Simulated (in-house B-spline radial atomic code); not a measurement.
Spin-orbit splittings of orbital energies (j = l + 1/2 less j = l - 1/2) and ratios of mean radii (lower j over upper j) along the 74-electron series, configuration [Xe] 4f14 5d6. Computed with a radial B-spline atomic code at the basis-set limit: Dirac-Hartree-Fock, average of the configuration, finite nuclei.

For ions that NIST doesn't list, the configuration is carried over from the isoelectronic series.

| ion | Z | splitting of 4p (eV) | radius ratio of 4p | splitting of 5d (eV) | radius ratio of 5d | splitting of 5p (eV) | radius ratio of 5p |
| --- | --- | --- | --- | --- | --- | --- | --- |
| Rg37+ | 111 | 728.69 | 0.84808 | 37.665 | 0.96924 | 234.85 | 0.87629 |
| Cn38+ | 112 | 771.2 | 0.84444 | 39.875 | 0.96878 | 250.39 | 0.87345 |
| Fl40+ | 114 | 863.54 | 0.83685 | 44.572 | 0.96784 | 284.29 | 0.86747 |
| Mc41+ | 115 | 913.7 | 0.83289 | 47.063 | 0.96735 | 302.77 | 0.86432 |
| Lv42+ | 116 | 966.7 | 0.82881 | 49.652 | 0.96686 | 322.34 | 0.86108 |
| Ts43+ | 117 | 1022.77 | 0.82461 | 52.342 | 0.96636 | 343.1 | 0.85772 |
| Og44+ | 118 | 1082.09 | 0.82028 | 55.135 | 0.96585 | 365.1 | 0.85425 |

(1) With what power of Z does the column «splitting of 5p (eV)» change over this range?

## Answers

(1) A fit of the logarithm of its size against log Z from Z = 111 to 118 has slope 7.21. An unscreened hydrogenic electron would give 4 at low Z; screening makes the apparent power larger near the neutral end, and relativity raises it again at high Z.

Timing: 7 timed runs behind this took 0.76 to 2 s of wall time each (median 1.2 s), on one thread (processor not recorded).
